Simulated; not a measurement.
Task: Coulomb parameter of the 5f shell of the mendelevium ion Md+ in the model configuration [Rn] 5f12 7s1 7p1, as a second difference U = [E(n + 0.5) + E(n - 0.5) - 2 E(n)] / (0.5)^2 with all orbitals relaxed. "Bare": the charge of the atom changes with n. "Screened": the 7p shell takes up the change at fixed total charge, which measures U(5f,5f) + U(7p,7p) - 2 U(5f,7p). Calculated with a radial shooting solver on a logarithmic mesh with Libxc functionals: scalar-relativistic Kohn-Sham, PBE, spin-unpolarised, spherical densities, finite nucleus; Fermi nuclear charge, rms radius 5.89 fm (estimated from 0.836 A^(1/3) + 0.57 fm). Estimate both.

Result: U(bare) = 14.061 eV, U(screened by 7p) = 6.631 eV, against the Slater integral F0(5f,5f) = 23.903 eV with frozen orbitals.

Timing: 5 timed runs behind this needed 0.26 s of wall time each, on one thread of Arm Neoverse N1. The hosts were shared, so the times are rough.
